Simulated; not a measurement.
Values are calculated unless marked as measured or tabulated.
All-electron atom: Ho42+ in [Ar] 3d7.

Level of theory: scalar-relativistic Kohn-Sham, PW91, spin-unpolarised, spherical densities, point nucleus (a radial shooting solver on a logarithmic mesh with Libxc functionals).

Energy parts (hartree):
total: -11321.2165
kinetic: 12336.8520
electron-nucleus: -25511.5253
Hartree: 2046.3218
exchange-correlation: -192.8650

Orbitals (lengths in bohr, moments of r in powers of bohr):
orbital  occ.  eigenvalue (hartree)  <1/r>
1s          2             -2120.245  76.08
2s          2             -419.7608  17.76
2p          6             -381.1768  16.44
3s          2             -147.7504  6.796
3p          6             -135.9405  6.388
3d          7             -122.1122  6.072
4s          0             -73.79801  3.416
4p          0             -69.18006  3.249
4d          0             -63.72170  3.090
4f          0             -58.83136  2.901

The highest occupied level is 3d at -3322.8 eV. The density falls to 0.001 e/bohr^3 at r = 0.71 bohr. For comparison, the ionisation energy in NIST's Atomic Spectra Database is 3359 eV (theoretical). In exact Kohn-Sham theory the highest level is minus the ionisation energy, but local and semilocal functionals leave it too shallow, through self-interaction and a potential that decays too fast; potentials with the right tail come closer.

Beside tabulated values, note that spin-unpolarised runs miss the spin-polarisation part of the exchange energy of open shells.

Run time: the run behind this took 0.11 s of wall time on one thread (processor not recorded).
